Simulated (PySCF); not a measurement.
# Does the structure fit the spectrum?

A compound C$_{4}$H$_{7}$B gives the data below (simulated from a calculation) and was assigned the structure `BCC#CC`.

13C{1H} NMR (computed): δ 44.1 (CH), 28.5 (CH2), 10.1 (CH, 2C).

1H NMR (600 MHz, computed): δ 7.56 (br, 2H), 2.15 (t, J = 3.1 Hz, 2H), 2.11 (tq, J = 8.2, 3.3 Hz, 1H), 1.78 (s, 1H), 1.45 (q, J = 3.1 Hz, 1H).

PySCF 2.14.0 with density-fitted response routines calculation with structure optimised with PBE0-D3(BJ)/def2-SVP, shielding tensors at PBE0/pcSseg-1 (GIAO) and spin–spin couplings from B3LYP/pcJ-1 (spin–dipole term only in couplings to heteroatoms); non-relativistic, one averaged value for each set of equivalent atoms, in vacuum, a single conformation.

Chemical shifts δ = σref − σ; 1H (σref 31.27), 13C (σref 184.41) against TMS, all at this level.

Task: Compare with the shifts computed for the proposed structure, pairing carbons in order of shift.

Result: Mapped SMILES: `[BH2:1][CH2:2][C:3]#[C:4][CH3:5]`; H(Xn) means a hydrogen on atom n.

| atom | computed for proposal | given list | difference |
| --- | --- | --- | --- |
| C3 | 83.8 | 44.1 | +39.7 |
| C4 | 79.2 | 28.5 | +50.7 |
| C2 | 24.5 | 10.1 | +14.4 |
| C5 | 4.8 | 10.1 | -5.3 |

The rms difference is 33.1 ppm and the largest +50.7 ppm at C4 (alkyne carbon). The proposal also would give 4 carbon signals, not 3. The carbon types in order of shift don't match either: C, C, CH2, CH3 for the proposal against CH, CH2, CH, CH in the data. The proposal doesn't fit.

Task: Which isomer fits?

Result: `B[C@H]1[C@H]2C[C@@H]12`.

δC 44.1, 28.5, 10.1: three-membered-ring carbon. δH 7.56: hydrogen on a boron bonded to C. δH 2.15, 2.11, 1.78, 1.45: hydrogen on a three-membered-ring carbon.

This is the structure that produced the data.

Hydrogens on boron are broadened and split by 11B (spin 3/2, 80 %) and 10B (spin 3). A carbon bonded to boron is broadened by the quadrupolar boron nucleus and is often missing from a measured spectrum. Splittings below 1 Hz are ignored in the labels, and close J values are merged. Unscaled 3J(H,H) at this level run about 10 % above measured values. Shifts are as computed. Against solution values, carbons near 30 ppm lie about +2 ppm off and those near 130 ppm about +5 ppm. Of 1211 compounds with measured shifts, 218 miss one by over three times the rms of a fit or turn the order of signals round; such compounds aren't used in these exercises. Vicinal couplings across rotatable single bonds and in flexible rings belong to the one computed conformer; a conformer average would change them.

Wall time of the runs with 12 atoms in the input: PBE0/pcSseg-1 NMR shielding (2 runs), 6.5 to 12 s each; B3LYP/pcJ-1 indirect spin-spin coupling, 41 s. They ran on one thread (processor not recorded). This isn't a like-for-like benchmark.
